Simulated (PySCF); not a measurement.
C₄H₄F₂, SMILES C1=C([C@H](F)C1)F. Atoms are numbered in the order given.

```xyz
10

F      1.8946    -0.5154    -0.2801
C      0.6620    -0.0264    -0.3640
C     -0.0870     0.4693    -1.3717
C     -1.2708     0.7234    -0.4445
C     -0.3408     0.2512     0.7258
F     -0.7890    -0.8230     1.4670
H      0.0887     0.6717    -2.4367
H     -2.1307     0.0351    -0.5740
H     -1.6372     1.7695    -0.3741
H     -0.0520     1.0641     1.4299
```

Geometry optimised at PBE-D3(BJ)/def2-SVP. The structure was generated by enumeration; whether it is a known compound was not checked.

The numbers are results of PySCF with M06-2X/def2-TZVP, not measurements.

ESP charges are fitted to the potential on shells at 1.4 to 2.0 van der Waals radii. Atomic charges (e):

```tsv
atom	ESP fit	Mulliken	Löwdin	IAO	meta-Löwdin
F1	-0.16	-0.18	0.19	-0.26	-0.25
C2	0.19	0.13	?	0.27	0.26
C3	-0.24	-0.12	-0.11	-0.20	-0.17
C4	-0.24	-0.29	?	-0.26	-0.20
C5	0.16	0.13	?	0.17	0.20
F6	-0.23	-0.23	0.10	-0.33	-0.32
H7	0.18	0.16	0.14	0.16	0.13
H8	0.14	0.15	?	0.15	0.12
H9	0.11	0.14	?	0.14	0.11
H10	0.09	0.12	0.14	0.14	0.11
```

Q: Fill in the missing entries. (The exact figures need the calculation; the answer reports its results.)

A: 
- C2, Löwdin: -0.27
- C4, Löwdin: -0.20
- C5, Löwdin: -0.27
- H8, Löwdin: 0.14
- H9, Löwdin: 0.13

Computed Mayer and Wiberg (Löwdin basis) orders of the bonds:
| bond | Mayer | Wiberg |
|---|---|---|
| F1–C2 | 1.05 | 1.78 |
| C2–C3 | 1.81 | 1.90 |
| C3–C4 | 0.98 | 1.18 |
| C2–C5 | 1.05 | 1.14 |
| C4–C5 | 0.95 | 1.09 |
| C5–F6 | 0.96 | 1.65 |
| C3–H7 | 0.93 | 0.87 |
| C4–H8 | 0.94 | 0.86 |
| C4–H9 | 0.96 | 0.87 |
| C5–H10 | 0.97 | 0.84 |
